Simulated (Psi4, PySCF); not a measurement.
C$_{4}$H$_{6}$ (SMILES C1[C@H]2C[C@@H]12), singlet, at a GFN2-xTB geometry. Base run: BHANDHLYP/6-31G, TDA in PySCF.

The PySCF input:
```python
from pyscf import gto, scf, dft, tdscf

mol = gto.Mole()
mol.atom = '''
    C    -0.007842    1.116112    0.310818
    C     0.004371   -1.108774    0.336119
    C     0.742341    0.000166   -0.343776
    C    -0.738611   -0.008053   -0.351627
    H    -0.013937    1.179930    1.393777
    H    -0.010593    2.081333   -0.180528
    H    -0.001158   -1.148012    1.420250
    H     0.012276   -2.084891   -0.133150
    H     1.500095   -0.004239   -1.096854
    H    -1.488242   -0.020823   -1.112697
'''
mol.basis = '6-31g'
mol.charge = 0
mol.spin = 0
mol.verbose = 3
mol.build()

mf = dft.RKS(mol)
mf.xc = 'bhandhlyp'
mf.kernel()
td = mf.TDA()
td.nstates = 5
td.kernel()
td.analyze()
```

Programs used: Psi4, PySCF; a row that names a program was run with it.

The base run was repeated with changes; each row names its change, and settings that it needs were set with it.

| change | first excitation (eV) | oscillator strength of the first | second (eV) |
|---|---|---|---|
| base | 9.38 | 0.001 | 9.85 |
| functional = b3lyp | 8.72 | 0.000 | 9.41 |
| code = psi4 | 9.38 | 0.001 | 9.85 |
| functional = pbe | 8.35 | 0.000 | 9.04 |
| nstates = 2 | 9.38 | 0.001 | 9.85 |
| functional = camb3lyp | 9.19 | 0.000 | 9.65 |
| functional = hf | 10.33 | 0.005 | 10.35 |
| functional = blyp | 8.19 | 0.000 | 8.86 |
| conv_tol = 1e-3 | 9.38 | 0.001 | 9.85 |
| functional = m062x | 9.30 | 0.001 | 9.66 |

An iterative solver can miss low states, so a row lists the states that it found.
